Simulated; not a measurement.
Results of a calculation; reference values are marked as such.
Species: neutral oganesson. Configuration: [Rn] 5f14 6d10 7s2 7p5 7d1 (a chosen configuration; the ground configuration is not known). Level of theory: scalar-relativistic Kohn-Sham, AM05, spin-unpolarised, spherical densities, finite nucleus; Fermi nuclear charge, rms radius 6.14 fm (estimated from 0.836 A^(1/3) + 0.57 fm) (a radial shooting solver on a logarithmic mesh with Libxc functionals).

Radial electron density D(r) = 4 pi r^2 rho(r):

```
   r/bohr * D(r) (the largest magnitude, 253, reaches the edge; | marks zero)
0.0006063 |            *
 0.000862 |                 *
 0.001226 |                       *
 0.001743 |                              *
 0.002478 |                                    *
 0.003524 |                                         *
 0.005011 |                                         *
 0.007124 |                                     *
  0.01013 |                                 *
   0.0144 |                                    *
  0.02048 |                                               *
  0.02912 |                                                      *
  0.04141 |                                             *
  0.05888 |                                            *
  0.08372 |                                                      *
     0.12 |                                         *
   0.1706 |                                        *
   0.2426 |                                   *
    0.345 |                  *
   0.4906 |                  *
   0.6975 |          *
   0.9918 |     *
     1.41 |  *
    2.005 |*
    2.851 |*
    4.054 *
    5.765 *
    8.197 *
    11.66 *
    16.57 *
    23.57 *
```

D(r) has 5 maxima, at r = 0.00434, 0.0282, 0.0837, 0.195, 0.446 bohr, and minima at 0.0110, 0.0506, 0.142, 0.368 bohr, inside which lie 1.76, 10.37, 30.17, 62.95 electrons.

The run behind this took 0.22 s of wall time on one thread (processor not recorded).
